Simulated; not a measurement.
Question: These are the eigenvalues of the occupied orbitals of an atom or ion with whole-number occupations (hartree). Calculated with a radial shooting solver on a logarithmic mesh with Libxc functionals: scalar-relativistic Kohn-Sham, LB94 model potential, spin-polarised, spherical densities, finite nucleus; Fermi nuclear charge, rms radius of each element as measured or else 0.836 A^(1/3) + 0.57 fm.

1s up: -5425.448
1s down: -5425.442
2s up: -1184.319
2s down: -1184.277
2p up: -985.2545
2p down: -985.1986
3s up: -423.3523
3s down: -423.3300
3p up: -368.4065
3p down: -368.3974
3d up: -328.5517
3d down: -328.5410
4s up: -210.3116
4s down: -210.3065
4p up: -189.6186

Which element is it, and in what charge state? The configuration may be excited. Open shells, if any, are filled with parallel spins first.

Answer: Z = 100, fermium, charge +69: Fm69+ in [Ar] 3d10 4s2 4p1. The list shows which subshells hold electrons but not how many an open one holds; the 1s level, -5425.4 hartree, gives Z - s = 104.2 by -(Z - s)^2/2, which with screening and relativity narrows Z to a few neighbours, and the depths of the outer levels then fix element, charge and occupations together.

Time and hardware: the calculation behind this needed 0.2 s (wall time) on one thread (processor not recorded).
